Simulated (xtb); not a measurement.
Harmonic IR lines of one isomer of H6O2Si3, unscaled. Level of theory: GFN2-xTB (xtb 6.7.1).

wavenumber (cm⁻¹): 294 (w), 422 (w), 590 (w), 618 (m), 757 (vs), 787 (m), 837 (m), 869 (w), 2178 (m), 2186 (m), 2204 (s), 2238 (m), 2245 (m)

Q: Name which structure gives these lines.
(A) `O=[Si]([SiH3])[SiH2]O`
(B) `O[Si@@H]1O[SiH2][SiH2]1`
(C) `O[SiH]1[SiH2]O[SiH2]1`
(D) `O1[SiH2]O[SiH2][SiH2]1`

A: C, `O[SiH]1[SiH2]O[SiH2]1`
